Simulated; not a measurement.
Values are calculated unless marked as measured or tabulated.
Exchange energies: the exact (Fock) value of the Kohn-Sham orbitals and density-functional approximations, in hartree. Species: Gd3+ [Xe] 4f7; Bk36+ [Kr] 4d10 4f14 5s1. Level of theory: non-relativistic Kohn-Sham, PBE, spin-polarised, spherical densities, point nucleus (a radial shooting solver on a logarithmic mesh with Libxc functionals). Every spin shell is full or empty, so the densities are truly spherical. Functionals are evaluated on that one density, not self-consistently.

functional,Gd3+,Bk36+
exact,-235.773,-427.320
LDA,-225.84,-410.59
revPBE,-235.37,-425.79
RPBE,-235.47,-425.95
WC,-234.29,-424.01
AM05,-226.45,-411.71
TPSS,-235.14,-424.89
revTPSS,-233.83,-422.97
r2SCAN,-235.61,-425.96

Timing: of two timed runs behind this, the shorter needed 0.31 s of wall time and the longer 0.39 s, on one thread (processor not recorded).
